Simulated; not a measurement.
[Co(NCO)Cl5]3- (CoCNCl5O³⁻). The state is a quintet with charge -3. Geometry PBE-D4/def2-SVP; atoms count from 1.

| atom | x (Å) | y (Å) | z (Å) |
| --- | --- | --- | --- |
| Co1 | -0.208 | -0.764 | -0.295 |
| N2 | 0.318 | 1.134 | 0.424 |
| C3 | 0.604 | 2.214 | 0.850 |
| O4 | 0.903 | 3.333 | 1.287 |
| Cl5 | -0.829 | -2.999 | -1.139 |
| Cl6 | -2.588 | -0.248 | 0.202 |
| Cl7 | 2.192 | -1.210 | -0.766 |
| Cl8 | 0.101 | -1.673 | 1.998 |
| Cl9 | -0.495 | 0.214 | -2.562 |

A multiply charged anion in the gas phase is held together partly by the finite basis. Removing one electron lowers the energy by 2.80 eV at PBE0-D4/def2-TZVPD, so it isn't bound. The highest occupied level of the charge -3 quintet lies above zero (up to 3.50 eV). It is a level of β spin, whose loss leaves a sextet; that state wasn't run at this geometry and level. The electron is either unbound and held by the finite basis, or the level is raised by self-interaction error.

(1) Estimate the Mulliken populations from the PBE0/def2-TZVPD orbitals of the program.

(2) Where does the spin sit?

(3) And the Mayer bond orders between bonded heavy atoms (over 0.3)?

Results:

(1) 
```
atom  charge (e)  spin (α − β)  d electrons
 Co1        0.68          3.11         7.10
  N2       -0.07          0.04            –
  C3        0.34          0.01            –
  O4       -0.69          0.01            –
 Cl5       -0.70          0.13            –
 Cl6       -0.67          0.15            –
 Cl7       -0.67          0.15            –
 Cl8       -0.62          0.20            –
 Cl9       -0.61          0.20            –
```
Mulliken values and Mayer orders depend strongly on the basis. With diffuse functions, as here, like atoms can get unlike values, and bond orders can come out too low or too high.

(2) Summed by element: Co 3.11, N 0.04, C 0.01, O 0.01, Cl 0.83, of 4 unpaired in all. Largest on single atoms: Co1 3.11, Cl8 0.20, Cl9 0.20.

(3) Co1–N2 0.84 (2.10 Å); Co1–Cl5 0.41 (2.47 Å); Co1–Cl6 0.53 (2.49 Å); Co1–Cl7 0.53 (2.49 Å); Co1–Cl8 0.56 (2.49 Å); Co1–Cl9 0.56 (2.49 Å); N2–C3 2.26 (1.20 Å); C3–O4 1.31 (1.24 Å). Values over 0.3 also appear between atoms too far apart for a bond (N2–O4 0.32 at 2.43 Å); they arise where an orbital or an unpaired electron spreads over both atoms.
